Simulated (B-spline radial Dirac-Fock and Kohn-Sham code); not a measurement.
ΔSCF core binding energies without Breit or QED terms, calculated with a radial B-spline solver.

A sound run for protactinium as Pa³⁺ in the configuration [Rn] 5f2: The ground state converged in 10 iterations, with total energy -27273.02432 Ha, virial ratio 1.82281 and highest orbital energy -29.26 eV. ΔSCF binding energies: K (1s) 113330.7 eV, L3 (2p3/2) 16815.4 eV, M5 (3d5/2) 3477.3 eV.

A second run, with one unsound setting: The ground state converged in 10 iterations, with total energy -26459.01023 Ha, virial ratio 1.18894 and highest orbital energy -26.61 eV. ΔSCF binding energies: K (1s) 76089.5 eV, L3 (2p3/2) 10994.3 eV, M5 (3d5/2) 4811.6 eV.

```
iter   energy (Ha)        error
   1   -26362.34570049  1.32e+02
   2   -26458.71235823  7.14e+00
   3   -26458.93985658  3.30e+00
   4   -26458.99293819  1.53e+00
   5   -26459.01005499  1.08e-01
   6   -26459.01022288  5.70e-03
   7   -26459.01023078  4.20e-04
   8   -26459.01023198  3.14e-05
   9   -26459.01023201  1.59e-06
  10   -26459.01023201  1.51e-07
```

Q: Which fault fits the second run best?
A. unbound anion
B. functional not served
C. mesh too coarse
D. too few iterations

A: C. The input had h = 2.0: h is too large to resolve the orbitals.
